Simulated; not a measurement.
Pu XV, configuration [Hg] (the NIST ground configuration).

Method: Dirac Kohn-Sham, LB94 model potential, spin-unpolarised, spherical densities, finite nucleus; Fermi nuclear charge, rms radius 5.8948 fm; computed with a radial shooting solver on a logarithmic mesh with Libxc functionals.

Energy parts (hartree):
kinetic: 36749.6612
electron-nucleus: -76172.1282
Hartree: 10293.5790
(The LB94 potential has no energy functional, so no total or exchange-correlation energy is given.)

Orbitals (lengths in bohr, moments of r in powers of bohr):
orbital,occ.,eigenvalue (hartree),<r^2>
1s1/2,2,-4501.573,0.0002459
2s1/2,2,-856.1232,0.003606
2p1/2,2,-828.1108,0.002465
2p3/2,4,-670.4023,0.003626
3s1/2,2,-224.9544,0.02333
3p1/2,2,-211.8253,0.02087
3p3/2,4,-175.3096,0.02693
3d3/2,4,-154.0923,0.02015
3d5/2,6,-146.7642,0.02176
4s1/2,2,-64.96740,0.1079
4p1/2,2,-58.95793,0.1071
4p3/2,4,-49.36895,0.1339
4d3/2,4,-39.66621,0.1323
4d5/2,6,-37.90787,0.1407
4f5/2,6,-25.17225,0.1316
4f7/2,8,-24.70024,0.1356
5s1/2,2,-21.57706,0.4466
5p1/2,2,-19.16539,0.4786
5p3/2,4,-16.71237,0.5930
5d3/2,4,-13.08777,0.7075
5d5/2,6,-12.70192,0.7480
6s1/2,2,-9.86115,1.627
6p1/2,0,-8.94095,1.806
6p3/2,0,-8.20178,2.132
7s1/2,0,-5.76872,4.454

The highest occupied level is 6s1/2 at -268.34 eV. The electron density at the nucleus is 7.255e+06 e/bohr^3. The density falls to 0.001 e/bohr^3 at r = 2.26 bohr. Summed over all electrons, <r^2> = 19.44 bohr^2, which gives a Langevin (diamagnetic) susceptibility term of -15.4 x 10^-6 cm^3/mol. For comparison, the ionisation energy in NIST's Atomic Spectra Database is 258 eV (theoretical). In exact Kohn-Sham theory the highest level is minus the ionisation energy; the functional's error, spin-orbit coupling or QED terms that a run lacks, the filling of open shells and the uncertainty of a tabulated value can all part the two.

The run behind this took 0.17 s of wall time on one thread (processor not recorded).
